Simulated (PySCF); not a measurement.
Al(H)2(F)(HNMe2) (C₂H₉AlFN), SMILES CNC.[F][AlH2] (of its parts, which are bonded in the computed structure), neutral, multiplicity 1.

Coordinates come from a PBE0-D3(BJ)/def2-SVP optimisation.

Two levels are set side by side: TDA-PBE/def2-SVPD (PySCF) and TDA-B3LYP/def2-SVPD (PySCF). Vertical, same geometry. The lowest singlet is HOMO→LUMO 100 % with PBE and HOMO→LUMO 98 % with the other functional; states are paired by order. Differences are taken from unrounded values.

| quantity | TDA-B3LYP |
|---|---|
| lowest singlet excitation (eV) | 6.28 |
| lowest triplet excitation (TDA) (eV) | 6.09 |
| first bright state (f over 0.05) (eV) | 7.77 |
| its oscillator strength | 0.15 |

Task: What does TDA-PBE give, and how far is it from TDA-B3LYP? (The exact figures need the calculation; the answer reports its results.)

Result: 
| quantity | TDA-PBE | TDA-PBE minus TDA-B3LYP |
|---|---|---|
| lowest singlet excitation (eV) | 5.52 | -0.76 |
| lowest triplet excitation (TDA) (eV) | 5.41 | -0.68 |
| first bright state (f over 0.05) (eV) | 7.11 | -0.66 |
| its oscillator strength | 0.09 | -0.06 |

Functionals without exact exchange tend to place singlet excitations lower, as here. Differences between two approximate levels are no errors against the true value.

Rough cost on one machine, each run with all the roots and properties that it gave: TDA-B3LYP against TDA-PBE within a factor of 2.
